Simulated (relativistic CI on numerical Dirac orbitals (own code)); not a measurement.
No39+: q coefficients and field-shift factors

These numbers are calculated, not measured: Dirac-Coulomb-Breit CI, KLI orbitals optimised for each configuration, derivatives by finite differences, unscaled Slater integrals, QED left out (own radial code, finite nucleus).

Configuration list (outside the closed core [Kr] 4d10 4f14): 5s²5p, 5s5p², 5s²5d, 5p³, 5s²5f, 5s5p5d, 5s5p5f, 5p5d². Levels of other configurations are missing.

With x = (α/α₀)² − 1 an excitation energy changes as ω = ω₀ + qx; K = 2q/ω₀ is the relative enhancement. Terms are leading LS components, so labels can repeat. The field-shift factor is F = δν/δ⟨r²⟩ for the transition from the lowest level.

Lowest level 5s²5p ²P°1/2.

```
        Level  ω₀ (cm⁻¹)   q (cm⁻¹)      K  F (GHz/fm²)
  5s5p² ⁴P1/2     736064     212700  0.578        -9360
 5s²5p ²P°3/2    1163243  1.801e+06    3.1        -1820
  5s5p² ⁴P3/2    1805948  1.999e+06   2.21       -11100
  5s5p² ²D5/2    1865180  2.004e+06   2.15       -11000
  5s5p² ²D3/2    1942996  1.988e+06   2.05       -10800
  5s5p² ²P1/2    1953525  1.978e+06   2.03       -11000
  5s²5d ²D3/2    2330512  1.861e+06    1.6        -1920
  5s²5d ²D5/2    2532334  2.104e+06   1.66        -1850
   5p³ ²P°3/2    2666114   2.21e+06   1.66       -20000
5s5p5d ⁴F°3/2    2918660   2.07e+06   1.42       -11100
5s5p5d ⁴F°5/2    2972418  2.085e+06    1.4       -11100
  5s5p² ⁴P5/2    3007409  3.774e+06   2.51       -12700
5s5p5d ⁴D°1/2    3051580  2.068e+06   1.36       -11000
5s5p5d ⁴D°3/2    3059328  2.071e+06   1.35       -11100
  5s5p² ²S1/2    3115199  3.784e+06   2.43       -12800
  5s5p² ²P3/2    3134473  3.761e+06    2.4       -12700
5s5p5d ⁴P°5/2    3176233  2.283e+06   1.44       -11000
5s5p5d ⁴F°7/2    3219363  2.302e+06   1.43       -11000
5s5p5d ²F°5/2    3253845  2.294e+06   1.41       -11100
5s5p5d ²D°3/2    3266204  2.305e+06   1.41       -11400
   5p³ ⁴S°3/2    3802133  3.968e+06   2.09       -21900
   5p³ ²D°5/2    3811560  3.967e+06   2.08       -21400
   5p³ ²P°1/2    3857567  3.992e+06   2.07       -21800
```

At this charge energies of transitions that change n are usually good to better than 1 %, and those within a shell (Δn = 0) to a few per cent.
